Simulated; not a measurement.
Born–Oppenheimer molecular dynamics of F2GeH4 (7 atoms, charge 0, multiplicity 1). It starts at the highest image of a converged band. Of that band: Neighbouring images differ by up to 1.5 eV, so the band resolves the path poorly. A vibrational analysis at the climbing image gives one clearly imaginary mode, 789i cm⁻¹: a first-order saddle point.

Method: RKS PBE-D4/def2-SVP.

```yaml
ensemble: NVE (velocity Verlet)
time_step: 0.5 fs
steps_asked: 200
starting_velocities_drawn_for: 300 K
seed: 9761
```

First frame:

```xyz
7
Properties=species:S:1:pos:R:3
Ge -0.188 0.014 -0.078
H -0.033 -0.823 1.520
H 1.249 0.570 0.028
F -0.967 1.250 -1.071
H -0.556 -1.290 -0.816
F -1.577 0.592 1.359
H -0.877 -0.197 1.749
```

Task: What does the run give?

Result: All steps were run.

- steps done: 200
- time covered: 100 fs
- mean temperature over the second half: 1576 K
- spread of the potential energy over the second half: 5.0 meV per atom
- mean potential energy of the second half above the start: -117.8 meV per atom

The conserved energy stayed within 0.069 meV per atom of its start (net change 0.034 meV per atom), so the integration is sound. The kinetic energy rose, since the run started high on the potential surface and went downhill. It ends in pieces (FGeH3 + FH), so much of that is their flight and rotation, not heat. A run of 0.1 ps of so small a system gives no equilibrium averages. The orbitals stay closed-shell, which can raise the energy where a bond breaks towards radicals; this wasn't checked here.

Task: What happens to the structure?

Result: Between its relaxed ends the band would form Ge1–F6, H2–H7 and break Ge1–H2, F6–H7. These pairs go: Ge1–F6 2.08 → 4.25 Å, H2–H7 1.08 → 4.79 Å, Ge1–H2 1.81 → 1.56 Å, F6–H7 1.12 → 0.93 Å. In the last frame they stand as before the step (other bonds may differ from the relaxed reactants and products). It ends as FGeH3 + FH. Pairs count as bonded within 1.25 times the sum of covalent radii (0.12 Å more for H–H). Another seed would give other details.

Task: How do temperature and energy run in time?

Result: 
```json
{"time (fs)": "0.0", "T (K)": "300", "potential energy less start (eV)": "0.000", "conserved less start (meV/atom)": "0.00"}
{"time (fs)": "3.0", "T (K)": "217", "potential energy less start (eV)": "0.054", "conserved less start (meV/atom)": "0.04"}
{"time (fs)": "6.0", "T (K)": "148", "potential energy less start (eV)": "0.099", "conserved less start (meV/atom)": "0.05"}
{"time (fs)": "9.0", "T (K)": "163", "potential energy less start (eV)": "0.089", "conserved less start (meV/atom)": "0.02"}
{"time (fs)": "12.0", "T (K)": "160", "potential energy less start (eV)": "0.091", "conserved less start (meV/atom)": "0.06"}
{"time (fs)": "15.0", "T (K)": "248", "potential energy less start (eV)": "0.034", "conserved less start (meV/atom)": "0.03"}
{"time (fs)": "18.0", "T (K)": "329", "potential energy less start (eV)": "-0.019", "conserved less start (meV/atom)": "0.04"}
{"time (fs)": "21.0", "T (K)": "407", "potential energy less start (eV)": "-0.069", "conserved less start (meV/atom)": "0.05"}
{"time (fs)": "24.0", "T (K)": "534", "potential energy less start (eV)": "-0.151", "conserved less start (meV/atom)": "0.01"}
{"time (fs)": "27.0", "T (K)": "593", "potential energy less start (eV)": "-0.189", "conserved less start (meV/atom)": "0.05"}
{"time (fs)": "30.0", "T (K)": "674", "potential energy less start (eV)": "-0.241", "conserved less start (meV/atom)": "0.05"}
{"time (fs)": "33.0", "T (K)": "817", "potential energy less start (eV)": "-0.334", "conserved less start (meV/atom)": "0.02"}
{"time (fs)": "36.0", "T (K)": "923", "potential energy less start (eV)": "-0.402", "conserved less start (meV/atom)": "0.06"}
{"time (fs)": "39.0", "T (K)": "1101", "potential energy less start (eV)": "-0.517", "conserved less start (meV/atom)": "0.05"}
{"time (fs)": "42.0", "T (K)": "1294", "potential energy less start (eV)": "-0.642", "conserved less start (meV/atom)": "0.01"}
{"time (fs)": "45.0", "T (K)": "1412", "potential energy less start (eV)": "-0.718", "conserved less start (meV/atom)": "0.04"}
{"time (fs)": "48.0", "T (K)": "1526", "potential energy less start (eV)": "-0.792", "conserved less start (meV/atom)": "0.03"}
{"time (fs)": "51.0", "T (K)": "1563", "potential energy less start (eV)": "-0.816", "conserved less start (meV/atom)": "0.03"}
{"time (fs)": "54.0", "T (K)": "1594", "potential energy less start (eV)": "-0.836", "conserved less start (meV/atom)": "0.03"}
{"time (fs)": "57.0", "T (K)": "1646", "potential energy less start (eV)": "-0.870", "conserved less start (meV/atom)": "0.02"}
{"time (fs)": "60.0", "T (K)": "1623", "potential energy less start (eV)": "-0.855", "conserved less start (meV/atom)": "0.05"}
{"time (fs)": "63.0", "T (K)": "1627", "potential energy less start (eV)": "-0.858", "conserved less start (meV/atom)": "0.02"}
{"time (fs)": "66.0", "T (K)": "1606", "potential energy less start (eV)": "-0.844", "conserved less start (meV/atom)": "0.02"}
{"time (fs)": "69.0", "T (K)": "1546", "potential energy less start (eV)": "-0.805", "conserved less start (meV/atom)": "0.07"}
{"time (fs)": "72.0", "T (K)": "1584", "potential energy less start (eV)": "-0.830", "conserved less start (meV/atom)": "0.03"}
{"time (fs)": "75.0", "T (K)": "1608", "potential energy less start (eV)": "-0.845", "conserved less start (meV/atom)": "0.02"}
{"time (fs)": "78.0", "T (K)": "1618", "potential energy less start (eV)": "-0.852", "conserved less start (meV/atom)": "0.05"}
{"time (fs)": "81.0", "T (K)": "1647", "potential energy less start (eV)": "-0.871", "conserved less start (meV/atom)": "0.02"}
{"time (fs)": "84.0", "T (K)": "1586", "potential energy less start (eV)": "-0.831", "conserved less start (meV/atom)": "0.03"}
{"time (fs)": "87.0", "T (K)": "1555", "potential energy less start (eV)": "-0.811", "conserved less start (meV/atom)": "0.04"}
{"time (fs)": "90.0", "T (K)": "1544", "potential energy less start (eV)": "-0.804", "conserved less start (meV/atom)": "0.03"}
{"time (fs)": "93.0", "T (K)": "1479", "potential energy less start (eV)": "-0.761", "conserved less start (meV/atom)": "0.05"}
{"time (fs)": "96.0", "T (K)": "1483", "potential energy less start (eV)": "-0.764", "conserved less start (meV/atom)": "0.02"}
{"time (fs)": "99.0", "T (K)": "1479", "potential energy less start (eV)": "-0.762", "conserved less start (meV/atom)": "0.05"}
```

Time of the run: 5.6 min on 1 thread of Arm Neoverse V2, on a shared host, peak memory 0.15 GiB.
